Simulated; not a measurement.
A set of 12 reactions (redistribution), with CCSD(T)/CBS values in kJ/mol:

| reaction | ΔE |
| --- | --- |
| `FBF` + `O[SiH]1N=C1Cl` → `FB(F)Cl` + `O[SiH]1C=N1` | -99.8 |
| `BB(C)OC` + `B[S][AlH2]` → `BSB` + `CO[B](C)[AlH2]` | 52.8 |
| `[F][Ge][F]` + `CO[SiH](C)Cl` → `[F][Ge][Cl]` + `CO[SiH](C)F` | -47.0 |
| `[CH3][AlH][SiH2][SbH2]` + `BOCO` → `B[O][AlH][CH3]` + `OC[SiH2][SbH2]` | -146.9 |
| `FB1CO1` + `C[Se][Ga]([F])[F]` → `C[Se]B1CO1` + `[F][Ga]([F])[F]` | 95.6 |
| `C[O][Al]([OH])[O][SiH3]` + `C[N](C)[Hf]([F])([Cl])[Cl]` → `C[O][Al]([O][SiH3])[N](C)C` + `[OH][Hf]([F])([Cl])[Cl]` | -3.3 |
| `C=C[Se][SiH2]C` + `BBN` → `C[SiH2]BN` + `B[Se]C=C` | -41.9 |
| `OC(F)(S)[SiH2]Cl` + `O[SiH2]C[SiH](O)O` → `OC(F)([SiH3])S` + `O[SiH](O)C[SiH](O)Cl` | -43.4 |
| `[NH]=[Mo](=[NH])([OH])[OH]` + `C/C(Cl)=N\[SiH3]` → `[NH]=[Mo](=[NH])([OH])[Cl]` + `C/C(O)=N\[SiH3]` | -87.0 |
| `[OH][Ge]([OH])([OH])[Cl]` + `[OH][AlH][SH]` → `[OH][Ge]([OH])([SH])[Cl]` + `[OH][AlH][OH]` | -29.8 |
| `C[NH][SnH]([Cl])[Cl]` + `[O]=[Mo](=[O])([OH])[F]` → `C[NH][SnH]([F])[Cl]` + `[O]=[Mo](=[O])([OH])[Cl]` | 21.7 |
| `[NH2][Mo](=[O])(=[O])[F]` + `[Cl][Al]1[CH]=[CH]1` → `[NH2][Mo](=[O])(=[O])[Cl]` + `[F][Al]1[CH]=[CH]1` | -29.8 |

Computed with an electronic-structure code on PBE0-D4/def2-TZVP structures; ΔE is electronic, products minus reactants. CCSD(T)/CBS adds triple-zeta CCSD(T) − MP2 to the extrapolated MP2 energy (def2 sets, frozen cores). This one scheme is used for every species. Double bonds are as drawn, so ΔE can hold a change between cis and trans. Functionals use def2-TZVPP. B3LYP here is the variant with VWN-RPA as its local correlation; programs differ in this. Elements past krypton have def2 core potentials. For Ga, Ge, Hf, Mo, Sb, Se, Sn outer-core shells are correlated without core-valence functions, which leaves a few kJ/mol of doubt a bond. Scalar relativity is left out up to krypton. One conformer a species, not always the lowest.

Question: Give the mean, mean absolute and largest difference (level minus CCSD(T)/CBS, kJ/mol) for: PBE-D4, PBE0-D4, B3LYP-D4, ωB97M-V, PBE0, B3LYP, MP2/def2-TZVPP, CCSD/def2-TZVPP, CCSD(T)/def2-TZVPP, HF/def2-QZVPP, MP2/def2-QZVPP, HF/CBS(def2), MP2/CBS(def2), CCSD/CBS(def2). (Best estimate.)

Answer: The calculation gave: 
```json
{"level": "PBE-D4", "mean": "4.1", "mean absolute": "7.8", "largest": "25.5"}
{"level": "PBE0-D4", "mean": "3.1", "mean absolute": "5.1", "largest": "19.3"}
{"level": "B3LYP-D4", "mean": "1.5", "mean absolute": "5.1", "largest": "9.0"}
{"level": "ωB97M-V", "mean": "1.9", "mean absolute": "4.2", "largest": "14.0"}
{"level": "PBE0", "mean": "2.8", "mean absolute": "5.3", "largest": "17.0"}
{"level": "B3LYP", "mean": "1.0", "mean absolute": "5.6", "largest": "12.0"}
{"level": "MP2/def2-TZVPP", "mean": "-3.6", "mean absolute": "6.2", "largest": "-14.3"}
{"level": "CCSD/def2-TZVPP", "mean": "-0.2", "mean absolute": "3.1", "largest": "-6.5"}
{"level": "CCSD(T)/def2-TZVPP", "mean": "-0.2", "mean absolute": "2.7", "largest": "-8.9"}
{"level": "HF/def2-QZVPP", "mean": "-0.7", "mean absolute": "12.1", "largest": "-28.6"}
{"level": "MP2/def2-QZVPP", "mean": "-3.8", "mean absolute": "6.5", "largest": "-16.2"}
{"level": "HF/CBS(def2)", "mean": "-0.8", "mean absolute": "12.1", "largest": "-28.9"}
{"level": "MP2/CBS(def2)", "mean": "-3.4", "mean absolute": "6.5", "largest": "-16.3"}
{"level": "CCSD/CBS(def2)", "mean": "0.0", "mean absolute": "2.8", "largest": "-6.7"}
```

The largest T1 diagnostic in the set is 0.025, for `[O]=[Mo](=[O])([OH])[F]` (customary mark 0.02).

CCSD(T)/CBS is a level of theory with its own doubt, and the functionals carry their triple-zeta basis error, so these figures describe this set and don't rank the functionals.

Wall-clock times of runs on species here (3 to 20 atoms): PBE-D4/def2-TZVPP single point (48 runs), 0.45 to 11 s each on 2 to 4 threads, plus one NVIDIA H100 GPU for 6 of the runs; B3LYP-D4/def2-TZVPP single point (48 runs), 0.6 to 14 s each on 2 to 4 threads, plus one NVIDIA H100 GPU for 6 of the runs; wB97M-V/def2-TZVPP single point (48 runs), 1.4 to 18 s each on 2 to 4 threads, plus one NVIDIA H100 GPU for 6 of the runs; MP2/def2-QZVPP single point (44 runs), 2.8 to 42 s each on 2 to 4 threads, plus one NVIDIA H100 GPU for 7 of the runs; PBE0-D4/def2-TZVP relaxation (48 runs), 2.6 s to 2.1 min each on 2 to 4 threads, plus one NVIDIA H100 GPU for 7 of the runs; PBE0-D4/def2-TZVP vibrational analysis (36 runs), 3.8 s to 3.7 min each on 2 to 4 threads, plus one NVIDIA H100 GPU for 2 of the runs. They ran on various AMD EPYC, Arm Neoverse and Intel Xeon processors (where recorded). Some hosts and some GPUs were shared, and the program was a development build.
